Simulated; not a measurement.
## Which is lower?

The two ends of one reaction step of C2H10AlN, closed shell (PBE0-D4/def2-TZVP).

A:

Al1  (-0.238, -0.306, -0.026)
H2  (0.957, 2.188, 0.641)
C3  (-0.298, 0.316, -1.877)
C4  (1.325, -1.167, 0.770)
H5  (0.305, 2.125, 1.004)
N6  (-1.709, -0.160, 0.958)
H7  (0.597, 0.889, -2.139)
H8  (-1.167, 0.947, -2.079)
H9  (-0.341, -0.528, -2.574)
H10  (1.249, -1.251, 1.858)
H11  (2.246, -0.620, 0.544)
H12  (1.460, -2.180, 0.375)
H13  (-2.582, 0.228, 0.638)
H14  (-1.803, -0.480, 1.908)
(Å)

B:

```
14
angstrom
Al 0.4127 0.5088 -0.0147
H 0.7834 2.0036 0.4625
C -0.2096 0.2905 -1.8787
C 1.4417 -0.9724 0.7959
H -1.2312 0.4474 2.0077
N -1.3793 0.3357 1.0101
H 0.6277 0.3733 -2.5805
H -0.9369 1.0531 -2.1797
H -0.6666 -0.6893 -2.0613
H 1.5668 -0.8644 1.8794
H 2.4522 -1.0198 0.3751
H 0.9877 -1.9537 0.6140
H -2.0310 1.0540 0.7119
H -1.8175 -0.5669 0.8580
```

Computed with an electronic-structure code (basis: def2-TZVPP); correlated methods freeze the cores. B3LYP uses VWN-RPA correlation.

Which structure is lower at CCSD(T), and by how much? (To be estimated.)

Computed: B, by 31.5 kJ/mol (electronic energy, against the other). By their contacts, A is a complex of C₂H₈AlN ([CH3][Al]([CH3])[NH2]) + H₂ and B is C₂H₁₀AlN ([CH3][AlH]([CH3])[NH3]).

All methods give the same order:

```json
{"method": "SPW92", "E(B) − E(A) (kJ/mol)": "-40.4"}
{"method": "PBE-D4", "E(B) − E(A) (kJ/mol)": "-27.2"}
{"method": "BLYP-D4", "E(B) − E(A) (kJ/mol)": "-17.0"}
{"method": "r2SCAN-D4", "E(B) − E(A) (kJ/mol)": "-28.6"}
{"method": "B97M-V", "E(B) − E(A) (kJ/mol)": "-41.2"}
{"method": "PBE0-D4", "E(B) − E(A) (kJ/mol)": "-35.0"}
{"method": "B3LYP-D4", "E(B) − E(A) (kJ/mol)": "-24.4"}
{"method": "r2SCAN0-D4", "E(B) − E(A) (kJ/mol)": "-34.0"}
{"method": "BHLYP-D4", "E(B) − E(A) (kJ/mol)": "-32.8"}
{"method": "CAM-B3LYP-D4", "E(B) − E(A) (kJ/mol)": "-29.0"}
{"method": "wB97X-V", "E(B) − E(A) (kJ/mol)": "-32.6"}
{"method": "wB97M-V", "E(B) − E(A) (kJ/mol)": "-28.7"}
{"method": "B2PLYP", "E(B) − E(A) (kJ/mol)": "-24.7"}
{"method": "PBE-QIDH", "E(B) − E(A) (kJ/mol)": "-36.0"}
{"method": "RPA on PBE", "E(B) − E(A) (kJ/mol)": "-31.7"}
{"method": "HF", "E(B) − E(A) (kJ/mol)": "-37.2"}
{"method": "MP2", "E(B) − E(A) (kJ/mol)": "-25.4"}
{"method": "CCSD", "E(B) − E(A) (kJ/mol)": "-33.1"}
{"method": "CCSD(T)", "E(B) − E(A) (kJ/mol)": "-31.5"}
```

T1 diagnostic: at most 0.010.

Labels in which every atom is bracketed show which atoms are joined, not bond orders.

For scale, one of the runs: CCSD(T)/def2-TZVPP, 275 basis functions, launched by `dft run in.yaml --threads 4 --pin off --events-out ev --progress --plain --max-ram 9574MiB`. Time: 2.8 min of wall clock on 4 CPU threads of an Arm Neoverse V1; the host was shared. Peak host memory: 7.4 GiB.
